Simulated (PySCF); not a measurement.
**3,3-dimethyl-1-pentene (C=CC(C)(C)CC, C₇H₁₄)**

Cartesian coordinates in Å; atom numbers follow the order of the lines, from 1:
```xyz
21

C    -1.8248    1.1691    1.0950
C    -0.9557    0.1634    0.9858
C    -0.2545   -0.3252   -0.2593
C    -0.6250    0.4917   -1.4950
C    -0.6644   -1.7879   -0.4827
C     1.2711   -0.2865   -0.0136
C     1.8653    1.0920    0.2257
H    -2.2784    1.4232    2.0565
H    -2.1216    1.7784    0.2373
H    -0.7032   -0.4047    1.8916
H    -1.6993    0.4054   -1.7185
H    -0.0700    0.1272   -2.3734
H    -0.3937    1.5595   -1.3699
H    -0.4044   -2.4119    0.3870
H    -0.1484   -2.2052   -1.3622
H    -1.7492   -1.8730   -0.6476
H     1.4921   -0.9354    0.8521
H     1.7668   -0.7626   -0.8777
H     2.9347    1.0195    0.4746
H     1.7803    1.7364   -0.6624
H     1.3601    1.6076    1.0571
```

Level of theory: PySCF 2.14.0, quadratic response CAM-B3LYP/aug-cc-pVDZ first hyperpolarisability, Taylor convention, gas phase. Geometry: PBE0-D3(BJ)/def2-SVP.

Task: Give the tensor of the second harmonic β(−2ω;ω,ω) at 1064 nm in the axes of these coordinates.

Result: In au, Taylor convention; rows are the first index (the induced dipole):
```csv
,xx,yy,zz,xy,xz,yz
x,+61.8,+3.1,+1.4,+8.1,-7.5,+4.8
y,+7.6,+15.2,+13.3,+2.9,+4.7,-21.4
z,-7.3,-20.8,+0.2,+4.5,+1.2,+13.2
```
Norm of βᵢ = ⅓ Σⱼ (βᵢⱼⱼ + βⱼᵢⱼ + βⱼⱼᵢ): 80.5 au, hyper-Rayleigh value 33.3 au.

Timing: the PySCF run behind this (21 atoms in its input) took 84 s (wall time) on one thread of Arm Neoverse V1, with a peak memory of 1.2 GiB. The host was shared with other jobs.
